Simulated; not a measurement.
Results of a calculation; reference values are marked as such.
Problem. The plutonium ion Pu88+, configuration [He] 2s2 2p2. Level of theory: scalar-relativistic Kohn-Sham, SCAN, spin-polarised, spherical densities, finite nucleus; open shells are filled with parallel spins first (spin-orbit coupling, left out, can overturn this in heavy ions); meta-GGA in the generalised Kohn-Sham scheme; Fermi nuclear charge, rms radius 5.8948 fm (a radial shooting solver on a logarithmic mesh with Libxc functionals). Some entries of the table are withheld. Estimate them.

orbital  occ.  eigenvalue (hartree)  r(max) (bohr)
1s up       1             -4915.783            (1)
1s down     1             -4913.011            (2)
2s up       1             -1223.003        0.04592
2s down     1             -1218.354        0.04597
2p up       2                   (3)            (4)

Solution. 
(1) 1s up r(max) (bohr): 0.007807
(2) 1s down r(max) (bohr): 0.007805
(3) 2p up eigenvalue (hartree): -1078.252
(4) 2p up r(max) (bohr): 0.03911

Cost: the calculation behind this took 0.1 s (wall time) on one thread (processor not recorded).
